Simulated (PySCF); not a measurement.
An unknown shows these calculated signals:

1H NMR (400 MHz, computed): δ 4.29 (s, 1H), 3.78 (q, 6H), 1.28 (t, 9H).

13C{1H} NMR (computed): δ 60.3 (CH2), 20.2 (CH3).

All values are calculated (PySCF): structure optimised with PBE0-D3(BJ)/def2-SVP, GIAO PBE0/pcSseg-1 shieldings. One conformer, averaged over atoms made equivalent by symmetry, fast rotation or ring inversion, relativity neglected, no solvent.

Chemical shifts δ = σref − σ; TMS for 1H (σ = 31.27 ppm) and 13C (σ = 184.41 ppm), all at this level.

Problem. Which of these does the molecule contain: a CF3 group, an NH or NH2 group, a CH3CH2 unit, a nitrile, a Si–H bond?

Solution. 
- A CF3 group: no.
- An NH or NH2 group: no.
- A CH3CH2 unit: yes (δC 20.2, 60.3; δH 1.28 (t), 3.78 (q)).
- A nitrile: no.
- A Si–H bond: yes (δH 4.29 (s)).

The data belong to `InChI=1S/C6H16O3Si/c1-4-7-10(8-5-2)9-6-3/h10H,4-6H2,1-3H3`; they needn't prove each group on their own.

Carbon signals by region: 1 at 50–100 ppm, 1 below 50 ppm.

Shifts are as computed. Against solution values, carbons near 30 ppm lie about +2 ppm off and those near 130 ppm about +5 ppm. Of 1211 compounds with measured shifts, 218 miss one by over three times the rms of a fit or turn the order of signals round; such compounds aren't used in these exercises. No couplings were computed; multiplicities are counted from neighbouring protons, with m where these are inequivalent, close in shift, in a saturated or five-membered ring or joined by F or P, and br s for small geminal =CH2 splittings.

The PBE0/pcSseg-1 NMR shielding run behind this (26 atoms in its input) needed 64 s of wall time on one thread (processor not recorded).
